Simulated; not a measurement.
System: BeF2, charge 0, triplet. This triplet is an excited state, 7.2 eV above the singlet at CCSD(T)/def2-QZVPP. BeF2 (parent SMILES [F][Be][F], triplet).
B3LYP-D3(BJ)/def2-TZVP minimum from the program:
```xyz
3

Be    -0.1642     0.8094    -0.4911
F      0.9359    -0.2409    -0.2922
F     -0.8629    -0.1188     0.5105
```
Charge 0, spin multiplicity 3.

Total energies in def2-SVP, 16 correlated electrons, 3 frozen orbitals. UHF or UKS for unpaired electrons; spin-orbit terms are left out. Cores are frozen in correlated methods. No relativity. The UHF reference of BeF2 (parent SMILES [F][Be][F], triplet) is spin-contaminated (<S^2> up to 0.03 over the pure value in the sets run). The determinant of BeF2 (parent SMILES [F][Be][F], triplet) is a saddle point of the SCF energy; a lower one exists, which strains HF and MP2. The triplet spin was set by hand. The determinant used is not the lowest in HF energy: a stable UHF minimum lies at -213.2520 Eh, but its CCSD energy (-213.6442 Eh) is above the one listed here.

```json
[
 {"method": "HF", "program": "unnamed code", "energy (Eh)": "-213.24798", "minus CCSDTQ (mEh)": "406.71"},
 {"method": "MP2", "program": "unnamed code", "energy (Eh)": "-213.63450", "minus CCSDTQ (mEh)": "20.19"},
 {"method": "CCSD", "program": "unnamed code", "energy (Eh)": "-213.64563", "minus CCSDTQ (mEh)": "9.06"},
 {"method": "CCSD(T)", "program": "unnamed code", "energy (Eh)": "-213.65248", "minus CCSDTQ (mEh)": "2.21"},
 {"method": "CCSDT(Q)", "program": "unnamed code", "energy (Eh)": "-213.65483", "minus CCSDTQ (mEh)": "-0.14"},
 {"method": "CCSDTQ", "program": "unnamed code", "energy (Eh)": "-213.65469", "minus CCSDTQ (mEh)": "0.00"}
]
```

Rough core times of the program's runs on a shared machine: CCSD(T) 30 s, CCSDT(Q) 4 min, CCSDTQ 2 h.
